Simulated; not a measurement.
All-electron atom: Sc II in [Ar] 3d1 4s1. Calculated with a radial shooting solver on a logarithmic mesh with Libxc functionals: non-relativistic Kohn-Sham, LDA (Slater exchange, Perdew-Wang correlation), spin-polarised, spherical densities, point nucleus; open shells are filled with parallel spins first.

Normalised radial functions P(r) = r R(r), r in bohr:

```
   r/bohr * 2p down, o 3d up, + 3d down (the largest magnitude, 1.71, reaches the edge; | marks zero, & curves that meet)
 0.005379 &
 0.008025 &*
  0.01197 &*
  0.01786 & *
  0.02686 &    *
  0.04007 &         *
  0.05977 &                 *
  0.08989 |&                            *
   0.1341 | &                                          *
      0.2 |   &                                                  *
   0.2984 |       &                                            *
   0.4488 |             &                     *
   0.6695 |              *    &
   0.9988 |  *                    &
    1.502 *                     &
    2.241 *               &
    3.343 *        &
    4.987 *  &
    7.499 &+
    11.19 &
```

2p down: eigenvalue -394.36 eV, 0 radial nodes, <r> = 0.309 bohr, 90 % of the charge inside 0.509 bohr. 3d up: eigenvalue -10.772 eV, 0 radial nodes, <r> = 1.69 bohr, 90 % of the charge inside 2.95 bohr. 3d down (empty): eigenvalue -9.696 eV, 0 radial nodes, <r> = 1.67 bohr, 90 % of the charge inside 2.90 bohr.

The calculation behind this took 0.13 s (wall time) on one thread (processor not recorded).
